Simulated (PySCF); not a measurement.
Identify the compound

Molecular formula: C5H11ClOSi2. Simulated spectra:

¹H NMR (400 MHz, computed): δ 4.34 (s, 3H), 4.30 (s, 3H), 2.68 (q, 2H), 1.24 (t, 3H).

¹³C{¹H} NMR (computed): δ 173.8 (C), 165.8 (C), 163.4 (C), 33.1 (CH2), 15.6 (CH3).

PySCF 2.14 calculation with NMR shieldings at B97-2/pcSseg-1/GIAO and structure optimised with PBE0-D3(BJ)/def2-SVP; fast rotation and ring inversion assumed for equivalent nuclei, non-relativistic, single conformer, isolated molecule.

δ = σ(ref) − σ, references computed at the same level: ¹H, ¹³C vs TMS.

Task: Propose a structure and justify it.

Result: 
The formula gives 2 degrees of unsaturation (no ring in the answer). 5 carbon signals for 5 carbons: no two carbons are equivalent. Carbon types of the structure: 3 × C, 1 × CH2, 1 × CH3, leaving 6 H on heteroatoms. δC 173.8: carbonyl carbon. δC 165.8: α carbon of a C=C–C=O unit. δC 163.4: β carbon of a C=C–C=O unit; conjugation with the carbonyl draws π density from the β position. δC 33.1: allylic sp3 CH2; a saturated carbon with 2 carbon neighbours and no heteroatom attached. δC 15.6: methyl carbon; aliphatic region, no heteroatom directly attached. δH 4.34, 4.30: hydrogen on a silicon bonded to C. δH 2.68: hydrogen on an allylic sp3 CH2; allylic position.

Structure: `CCC(C(=O)Cl)=C([SiH3])[SiH3]`.

This is the structure that produced the data.

Carbons that carry Cl, above all several Cl atoms, come out too deshielded, partly because spin–orbit coupling is missing. Shifts are as computed. Against solution values, carbons near 30 ppm lie about +1 ppm off and those near 130 ppm about +2 ppm. Of 1211 compounds with measured shifts, 218 miss one by over three times the rms of a fit or turn the order of signals round; such compounds aren't used in these exercises. No couplings were computed; multiplicities are counted from neighbouring protons, with m where these are inequivalent, close in shift, in a saturated or five-membered ring or joined by F or P, and br s for small geminal =CH2 splittings.

Time and hardware: the B97-2/pcSseg-1 NMR shielding run behind this (20 atoms in its input) took 83 s of wall time on one thread (processor not recorded).
